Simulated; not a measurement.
A short molecular-dynamics run on C3H8O2Zn, SMILES `CC(C)[O][Zn][OH]`.

```yaml
crystal:
  periodic: [false, false, false]
  atoms:
    - {symbol: C, position_ang: [-0.482195, 0.200677, 1.452134]}
    - {symbol: C, position_ang: [-0.057666, -0.873833, 0.467079]}
    - {symbol: C, position_ang: [1.423097, -0.783628, 0.145477]}
    - {symbol: O, position_ang: [-0.839709, -0.839904, -0.699422]}
    - {symbol: Zn, position_ang: [-0.892587, 0.569161, -1.769327]}
    - {symbol: O, position_ang: [-0.947241, 1.853307, -2.982772]}
    - {symbol: H, position_ang: [-0.272118, 1.196562, 1.039960]}
    - {symbol: H, position_ang: [-1.552841, 0.130487, 1.653553]}
    - {symbol: H, position_ang: [0.056046, 0.116448, 2.399952]}
    - {symbol: H, position_ang: [-0.249161, -1.854095, 0.927629]}
    - {symbol: H, position_ang: [1.658759, 0.196683, -0.288658]}
    - {symbol: H, position_ang: [2.038710, -0.905316, 1.040746]}
    - {symbol: H, position_ang: [1.703128, -1.553535, -0.575769]}
    - {symbol: H, position_ang: [-1.586212, 2.546995, -2.810579]}
basis:
  gaussian: {orbitals: def2-SVP}
hamiltonian: {xc: {name: r2SCAN}}
md: {timestep: 1 fs, n_steps: 50, ensemble: nvt_langevin, temperature: 300, initial_velocities: maxwell_boltzmann, friction: 0.01, seed: 212}
```

```sh
$ dft run in.yaml --threads 4 --pin off --events-out ev --progress --plain --max-ram 11315MiB
```

```
step  time (fs)  potential energy (eV)  kinetic (eV)  T (K)  conserved (eV)
   0        0.0            -55739.2635        0.5041    279               –
   1        1.0            -55739.1925        0.4211    233               –
   2        2.0            -55739.0981        0.3648    202               –
   3        3.0            -55739.0766        0.3032    168               –
   4        4.0            -55739.1032        0.3294    182               –
   5        5.0            -55739.0854        0.3246    179               –
   6        6.0            -55739.0026        0.2387    132               –
   7        7.0            -55738.9294        0.1951    108               –
   8        8.0            -55738.9285        0.1905    105               –
   9        9.0            -55738.9912        0.2507    139               –
  10       10.0            -55739.0588        0.3271    181               –
  11       11.0            -55739.0814        0.3391    187               –
  12       12.0            -55739.0547        0.3155    174               –
  13       13.0            -55739.0220        0.3042    168               –
  14       14.0            -55739.0222        0.3121    172               –
  15       15.0            -55739.0273        0.3303    182               –
  16       16.0            -55739.0073        0.2942    163               –
  17       17.0            -55738.9777        0.2941    163               –
  18       18.0            -55738.9510        0.2699    149               –
  19       19.0            -55738.9571        0.3152    174               –
  20       20.0            -55739.0061        0.3659    202               –
  21       21.0            -55739.0761        0.4606    255               –
  22       22.0            -55739.0971        0.5205    288               –
  23       23.0            -55739.0416        0.4754    263               –
  24       24.0            -55739.0068        0.4395    243               –
  25       25.0            -55739.0391        0.4810    266               –
  26       26.0            -55739.0417        0.4684    259               –
  27       27.0            -55738.9519        0.3891    215               –
  28       28.0            -55738.8528        0.3060    169               –
  29       29.0            -55738.8160        0.2694    149               –
  30       30.0            -55738.8469        0.3071    170               –
  31       31.0            -55738.8833        0.3087    171               –
  32       32.0            -55738.8929        0.3127    173               –
  33       33.0            -55738.9134        0.3252    180               –
  34       34.0            -55738.9235        0.3299    182               –
  35       35.0            -55738.9161        0.3463    191               –
  36       36.0            -55738.9307        0.3661    202               –
  37       37.0            -55738.9691        0.4092    226               –
  38       38.0            -55738.9998        0.4408    244               –
  39       39.0            -55738.9793        0.4060    224               –
  40       40.0            -55738.9221        0.3608    199               –
  41       41.0            -55738.9114        0.3810    211               –
  42       42.0            -55738.9398        0.4083    226               –
  43       43.0            -55738.9451        0.4319    239               –
  44       44.0            -55738.9161        0.4060    224               –
  45       45.0            -55738.8943        0.3910    216               –
  46       46.0            -55738.9166        0.4110    227               –
  47       47.0            -55738.9636        0.4425    245               –
  48       48.0            -55738.9647        0.4525    250               –
  49       49.0            -55738.9103        0.4230    234               –
  50       50.0            -55738.8821        0.4110    227               –
```

Velocities are drawn at the set temperature; a run this short doesn't reach equilibrium.

Frames (Å, forces in eV/Å):

```xyz
14
time=0.0 fs
C    -0.482    0.201    1.452    0.047   -0.116   -0.050
C    -0.058   -0.874    0.467   -0.025    0.172   -0.169
C     1.423   -0.784    0.145   -0.114   -0.033    0.062
O    -0.840   -0.840   -0.699   -0.111   -0.030   -0.159
Zn   -0.893    0.569   -1.769    0.031    0.181   -0.015
O    -0.947    1.853   -2.983    0.263   -0.382   -0.013
H    -0.272    1.197    1.040    0.048    0.270   -0.141
H    -1.553    0.130    1.654   -0.313   -0.012    0.051
H     0.056    0.116    2.400    0.138    0.000    0.288
H    -0.249   -1.854    0.928   -0.043   -0.299    0.164
H     1.659    0.197   -0.289    0.041    0.274   -0.137
H     2.039   -0.905    1.041    0.205   -0.035    0.239
H     1.703   -1.554   -0.576    0.079   -0.216   -0.219
H    -1.586    2.547   -2.811   -0.246    0.226    0.098
14
time=4.0 fs
C    -0.493    0.213    1.469    0.033    0.140   -0.271
C    -0.058   -0.850    0.493   -0.403   -0.900   -1.382
C     1.426   -0.778    0.149   -0.710    0.543   -0.081
O    -0.840   -0.833   -0.700   -0.034   -0.049    0.315
Zn   -0.895    0.554   -1.771    0.116    0.922   -0.760
O    -0.932    1.878   -3.006   -0.799   -0.021    0.998
H    -0.216    1.219    1.090   -0.295   -0.073   -0.171
H    -1.571    0.147    1.685    0.112    0.110   -0.032
H     0.078    0.112    2.381    0.187   -0.116    0.859
H    -0.265   -1.887    0.868    0.174    0.519    0.424
H     1.663    0.182   -0.369    0.018   -0.098    0.523
H     1.968   -0.918    1.081    0.759    0.161    0.193
H     1.684   -1.552   -0.565    0.112   -0.570   -0.206
H    -1.632    2.514   -2.716    0.729   -0.567   -0.409
14
time=8.0 fs
C    -0.501    0.222    1.487    1.694    0.094    1.536
C    -0.069   -0.838    0.500   -0.138   -0.518   -1.325
C     1.413   -0.763    0.156    0.795   -1.483    0.419
O    -0.840   -0.829   -0.699   -0.148   -0.183    0.537
Zn   -0.900    0.542   -1.775    0.256    1.341   -1.224
O    -0.920    1.897   -3.017    0.314   -1.471    0.909
H    -0.207    1.231    1.119   -0.312   -0.193   -0.078
H    -1.571    0.182    1.715   -0.151    0.008    0.032
H     0.124    0.102    2.470   -1.192    0.127   -1.360
H    -0.252   -1.862    0.869   -0.015    0.067    0.581
H     1.679    0.172   -0.376    0.036    0.097    0.401
H     1.989   -0.921    1.137   -0.226    0.469   -1.335
H     1.696   -1.617   -0.560   -0.403    0.968    0.935
H    -1.628    2.439   -2.671   -0.511    0.677   -0.029
14
time=12.0 fs
C    -0.494    0.224    1.523   -0.404    0.310   -1.163
C    -0.089   -0.824    0.494    0.552   -0.397    0.028
C     1.406   -0.767    0.168   -0.675    0.461   -0.130
O    -0.844   -0.829   -0.687   -0.367   -0.148    0.332
Zn   -0.904    0.534   -1.783    0.306    1.292   -1.151
O    -0.908    1.898   -3.021   -0.890   -0.614    1.523
H    -0.230    1.216    1.130   -0.035    0.343   -0.102
H    -1.567    0.225    1.748   -0.159   -0.154   -0.094
H     0.041    0.117    2.444    0.580   -0.251    0.945
H    -0.239   -1.820    0.944   -0.198   -0.210    0.186
H     1.706    0.164   -0.339   -0.145    0.200   -0.081
H     2.009   -0.862    1.048    0.612   -0.004    0.999
H     1.662   -1.597   -0.467    0.153   -0.602   -0.671
H    -1.635    2.453   -2.642    0.670   -0.225   -0.622
14
time=16.0 fs
C    -0.491    0.233    1.545   -0.315    0.716   -0.428
C    -0.107   -0.815    0.490    1.000   -0.685    1.882
C     1.396   -0.768    0.180    0.857    0.057    0.583
O    -0.850   -0.831   -0.668   -0.593    0.022   -0.220
Zn   -0.906    0.529   -1.794    0.304    0.954   -0.737
O    -0.902    1.889   -3.014    0.690   -1.771    0.532
H    -0.254    1.249    1.140   -0.007   -0.201    0.321
H    -1.572    0.233    1.781    0.022   -0.152   -0.261
H     0.015    0.091    2.523    0.165    0.024   -0.434
H    -0.256   -1.789    1.039   -0.125    0.166   -0.552
H     1.717    0.180   -0.306   -0.401   -0.201   -0.405
H     2.107   -0.785    1.063   -0.920   -0.308   -0.346
H     1.625   -1.653   -0.441    0.195    0.377   -0.153
H    -1.563    2.476   -2.680   -0.873    1.004    0.219
14
time=20.0 fs
C    -0.492    0.255    1.559    0.430   -0.191    0.599
C    -0.111   -0.810    0.513    1.123    0.274    1.098
C     1.400   -0.769    0.197    0.138   -0.097   -0.691
O    -0.863   -0.839   -0.650   -0.424    0.398   -0.391
Zn   -0.910    0.524   -1.808    0.208    0.392   -0.009
O    -0.898    1.870   -3.002   -1.176    0.614    0.921
H    -0.236    1.269    1.192    0.027    0.004    0.212
H    -1.569    0.220    1.774   -0.149    0.026   -0.120
H     0.028    0.041    2.567   -0.458    0.430   -1.392
H    -0.287   -1.744    1.055   -0.144   -0.712   -0.065
H     1.681    0.172   -0.328   -0.386   -0.166   -0.351
H     2.113   -0.727    1.040   -0.390   -0.497    0.327
H     1.628   -1.652   -0.461    0.092    0.709    0.391
H    -1.554    2.574   -2.712    1.110   -1.184   -0.527
14
time=24.0 fs
C    -0.483    0.277    1.572   -1.149   -0.409   -2.292
C    -0.098   -0.806    0.545    0.236   -0.012    0.082
C     1.409   -0.772    0.208   -1.047    1.212   -0.352
O    -0.885   -0.844   -0.626    0.057    0.793   -0.427
Zn   -0.914    0.518   -1.823    0.129   -0.274    0.783
O    -0.901    1.848   -2.985    1.163   -1.648   -0.440
H    -0.216    1.291    1.266    0.126    0.360   -0.192
H    -1.569    0.210    1.734   -0.044    0.161    0.080
H     0.010    0.022    2.453    1.036   -0.227    2.134
H    -0.341   -1.755    1.059    0.214   -0.212    0.011
H     1.595    0.140   -0.399   -0.032    0.048    0.121
H     2.094   -0.721    1.047    0.175   -0.141    0.595
H     1.663   -1.585   -0.437    0.288   -1.040   -0.534
H    -1.455    2.578   -2.809   -1.153    1.389    0.429
14
time=28.0 fs
C    -0.477    0.289    1.564    0.968   -0.566    1.212
C    -0.082   -0.802    0.575   -0.649   -0.945   -0.768
C     1.404   -0.769    0.213    0.542   -0.491   -0.587
O    -0.906   -0.839   -0.604    0.412    0.959   -0.314
Zn   -0.919    0.510   -1.838    0.014   -0.789    1.500
O    -0.902    1.821   -2.975   -0.799    1.849   -0.585
H    -0.178    1.337    1.320   -0.163   -0.454   -0.285
H    -1.565    0.205    1.715    0.076    0.265    0.192
H     0.082    0.022    2.539   -0.955    0.536   -0.992
H    -0.369   -1.782    1.059    0.519    0.532   -0.041
H     1.514    0.111   -0.464    0.358    0.160    0.582
H     2.094   -0.741    1.114   -0.593    0.237   -0.878
H     1.752   -1.611   -0.468   -0.643    0.441    0.878
H    -1.448    2.659   -2.894    0.913   -1.734    0.087
14
time=32.0 fs
C    -0.461    0.287    1.568    0.331   -0.373    0.738
C    -0.077   -0.810    0.593   -0.601    0.207   -1.434
C     1.396   -0.763    0.213   -0.201   -0.662   -0.991
O    -0.922   -0.819   -0.582    0.466    0.786   -0.320
Zn   -0.923    0.500   -1.850    0.018   -0.985    1.806
O    -0.907    1.807   -2.969    1.573   -1.712   -0.939
H    -0.154    1.315    1.337   -0.032    0.145   -0.663
H    -1.542    0.237    1.734   -0.173    0.170    0.104
H     0.058    0.091    2.527   -0.252   -0.078    0.063
H    -0.349   -1.762    1.053    0.197   -0.439    0.436
H     1.485    0.105   -0.465    0.436    0.295    0.292
H     2.065   -0.719    1.072    0.232    0.380    0.283
H     1.748   -1.629   -0.405   -0.540    0.263    0.363
H    -1.386    2.593   -2.963   -1.454    2.003    0.262
14
time=36.0 fs
C    -0.447    0.281    1.576   -1.091    0.673   -0.780
C    -0.087   -0.815    0.596   -0.404   -0.469   -0.576
C     1.387   -0.759    0.201   -0.445    0.747    0.953
O    -0.930   -0.798   -0.563    0.300    0.460   -0.325
Zn   -0.928    0.487   -1.859    0.005   -1.068    2.046
O    -0.909    1.787   -2.974   -0.603    2.151   -1.173
H    -0.134    1.303    1.275   -0.048   -0.254   -0.338
H    -1.539    0.302    1.752    0.097    0.000   -0.211
H    -0.017    0.134    2.533    0.845   -0.407    1.429
H    -0.307   -1.812    1.089    0.206    0.642   -0.246
H     1.519    0.129   -0.430    0.188    0.162   -0.234
H     2.064   -0.650    1.069   -0.129   -0.008   -0.002
H     1.677   -1.641   -0.323    0.320   -0.924   -0.825
H    -1.422    2.644   -2.973    0.757   -1.706    0.284
14
time=40.0 fs
C    -0.445    0.279    1.582   -0.398    0.404    1.112
C    -0.104   -0.823    0.593    0.542    0.520   -0.152
C     1.383   -0.749    0.203    0.316   -0.548    0.288
O    -0.929   -0.768   -0.543   -0.167    0.034   -0.582
Zn   -0.934    0.469   -1.864    0.115   -0.476    1.544
O    -0.914    1.785   -2.990    1.257   -1.379   -0.852
H    -0.137    1.264    1.158    0.162   -0.254    0.349
H    -1.541    0.370    1.735    0.183   -0.255   -0.161
H    -0.021    0.111    2.635   -0.135    0.319   -1.340
H    -0.250   -1.805    1.087   -0.235   -0.028   -0.084
H     1.580    0.157   -0.411   -0.209   -0.337   -0.294
H     2.065   -0.583    1.083   -0.477   -0.558   -0.402
H     1.626   -1.719   -0.329    0.209    1.123    0.247
H    -1.420    2.565   -2.941   -1.164    1.434    0.325
14
time=44.0 fs
C    -0.446    0.281    1.597   -0.452    0.134   -1.009
C    -0.110   -0.823    0.594    0.845    1.305   -0.109
C     1.381   -0.742    0.212   -0.726    0.657   -0.475
O    -0.928   -0.735   -0.526   -0.541   -0.335   -0.744
Zn   -0.942    0.449   -1.865    0.189    0.153    0.962
O    -0.912    1.778   -3.020   -0.914    1.244   -0.098
H    -0.108    1.202    1.089    0.267    0.282    0.546
H    -1.532    0.414    1.681   -0.229   -0.296    0.142
H    -0.027    0.118    2.590    0.353    0.216    0.218
H    -0.232   -1.797    1.068   -0.396   -0.659    0.171
H     1.630    0.132   -0.445   -0.530   -0.295    0.095
H     2.000   -0.566    1.083    0.527   -0.482    0.575
H     1.600   -1.654   -0.332    0.648   -0.380   -0.168
H    -1.506    2.571   -2.864    0.960   -1.546   -0.106
14
time=48.0 fs
C    -0.456    0.292    1.601    0.136    0.083   -0.984
C    -0.107   -0.804    0.598    0.192   -0.504    0.148
C     1.375   -0.732    0.218    0.027   -0.735    0.476
O    -0.932   -0.707   -0.519   -0.514   -0.587   -0.426
Zn   -0.948    0.430   -1.864    0.333    0.844    0.060
O    -0.916    1.778   -3.052    0.539   -1.357    0.042
H    -0.031    1.182    1.102   -0.120    0.425    0.472
H    -1.550    0.433    1.664    0.214   -0.199    0.268
H     0.031    0.122    2.565   -0.081    0.168    0.288
H    -0.254   -1.831    1.067   -0.128    0.714   -0.333
H     1.620    0.075   -0.476   -0.177    0.715    0.014
H     1.978   -0.624    1.149    0.082   -0.182   -0.556
H     1.652   -1.640   -0.347    0.138   -0.103    0.306
H    -1.529    2.450   -2.781   -0.641    0.719    0.225
14
time=50.0 fs
C    -0.461    0.297    1.597    1.360    0.111   -0.032
C    -0.101   -0.794    0.601   -0.230   -0.659   -0.082
C     1.373   -0.729    0.223    0.783   -1.984    0.340
O    -0.935   -0.695   -0.516   -0.420   -0.683   -0.247
Zn   -0.952    0.421   -1.864    0.429    1.059   -0.325
O    -0.917    1.776   -3.067    0.983   -2.039   -0.016
H    -0.005    1.200    1.143   -0.335    0.269    0.322
H    -1.543    0.429    1.672   -0.155   -0.100    0.279
H     0.064    0.125    2.574   -0.623    0.191   -0.388
H    -0.273   -1.819    1.054   -0.038    0.631   -0.193
H     1.601    0.070   -0.481    0.035    0.830    0.065
H     1.982   -0.675    1.174   -0.158    0.126   -0.972
H     1.699   -1.669   -0.351   -0.454    0.897    0.802
H    -1.540    2.391   -2.732   -1.177    1.352    0.446
```

Hardware: 4 threads of an Arm Neoverse V2 on a shared host. Wall time 3 min, peak host memory 0.77 GiB.
